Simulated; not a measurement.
The numbers below are computed, except where a source is named.
Charge is removed step by step from the 7s down level of Md, starting from [Rn] 5f13 7s(up 1, down 1). Code: a radial shooting solver on a logarithmic mesh with Libxc functionals. Model: scalar-relativistic Kohn-Sham, PBE, spin-polarised, spherical densities, finite nucleus; open shells are filled with parallel spins first (spin-orbit coupling, left out, can overturn this in heavy ions); Fermi nuclear charge, rms radius 5.89 fm (estimated from 0.836 A^(1/3) + 0.57 fm).

| removed (e) | E - E(0) (eV) | eigenvalue (eV) | E minus straight line (eV) |
|---|---|---|---|
| 0 | 0.000 | -4.055 | 0.000 |
| 0.1 | 0.429 | -4.542 | -0.229 |
| 0.2 | 0.908 | -5.036 | -0.408 |
| 0.3 | 1.436 | -5.537 | -0.538 |
| 0.4 | 2.015 | -6.045 | -0.618 |
| 0.5 | 2.644 | -6.560 | -0.646 |
| 0.6 | 3.326 | -7.084 | -0.622 |
| 0.7 | 4.060 | -7.615 | -0.546 |
| 0.8 | 4.848 | -8.152 | -0.416 |
| 0.9 | 5.689 | -8.681 | -0.233 |
| 1 | 6.580 | -9.118 | 0.000 |

Removing the whole electron costs 6.580 eV by Delta-SCF, against 4.055 eV from minus the eigenvalue at the starting occupation. Slater's transition state (half an electron removed) gives 6.560 eV. Integrating minus the eigenvalue over the occupation (Janak's theorem) gives 6.585 eV. In this scalar-relativistic scheme the density is built from large components alone, so the theorem holds only approximately. The mean slope of the eigenvalue, de/dn, is 5.06 eV per electron. Ionisation energy of Md in the NIST Atomic Spectra Database: 6.6 eV (semi-empirical).

Timing: 11 timed runs behind this took 0.38 to 0.4 s of wall time each (median 0.39 s), on one thread (processor not recorded).
